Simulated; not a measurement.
A nudged elastic band was laid between two geometries of ClF3Hf + H (6 atoms, charge 0, multiplicity 2).

All numbers below come from UKS PBE0-D4/def2-SVP.

```
movable images  : 5
climbing image  : yes
spring          : 5.0 eV/Å²
optimiser       : quadratic models (default)
start path      : through a guess of the saddle point
force threshold : 0.05 eV/Å
iteration limit : 60
end points      : relaxed
```

First end point:

```xyz
6
Properties=species:S:1:pos:R:3
Hf 0.001 0.000 -0.157
Cl 0.001 0.000 2.190
F 1.783 0.000 -0.809
F -0.891 1.544 -0.809
F -0.891 -1.544 -0.809
H -0.001 0.000 5.628
```

Last end point:

```xyz
6
Properties=species:S:1:pos:R:3
Hf -0.081 0.000 -0.379
Cl 0.760 -0.006 2.973
F 1.826 0.000 -0.493
F -1.032 1.642 -0.146
F -1.032 -1.644 -0.165
H -0.439 0.007 3.441
```

Question: Which bonds break or form, and what moves?

Answer: Bonds broken: Hf1–Cl2. Bonds formed: Cl2–H6. ClF3Hf + H becomes ClF3HHf.

Question: Give the energies along the band, and the barrier.

Answer: The forces met the threshold. The highest image is number 3 of 0 to 6, 83.5 kJ/mol above the first end and 29.9 kJ/mol above the last; the last end lies 53.6 kJ/mol above the first. A structure lower than the last end lies on the path between it and the top, so the climb from that side starts below the end, which may itself be a saddle point or a shallow side well. A vibrational analysis at the climbing image gives one clearly imaginary mode, 492i cm⁻¹: a first-order saddle point.

| image | path coordinate (Å) | energy (kJ/mol) | Hf1–Cl2 (Å) | Cl2–H6 (Å) |
| --- | --- | --- | --- | --- |
| 0 | 0.00 | 0.0 | 2.35 | 3.44 |
| 1 | 1.26 | -0.1 | 2.35 | 3.51 |
| 2 | 2.51 | -0.1 | 2.35 | 3.18 |
| 3 | 3.77 | 83.5 | 2.52 | 1.50 |
| 4 | 4.56 | 51.4 | 3.29 | 1.29 |
| 5 | 5.37 | 53.0 | 3.48 | 1.29 |
| 6 | 6.17 | 53.6 | 3.46 | 1.29 |

Question: What is the geometry of the highest image?

Answer: 
```xyz
6
Properties=species:S:1:pos:R:3
Hf 0.180 -0.001 0.081
Cl 0.335 -0.004 2.598
F 1.681 0.000 -1.092
F -0.766 1.653 -0.037
F -0.771 -1.651 -0.043
H -0.656 0.002 3.725
```

The run took 3.1 min on 4 threads of Arm Neoverse V2, with other jobs on the host, peak memory 0.3 GiB.
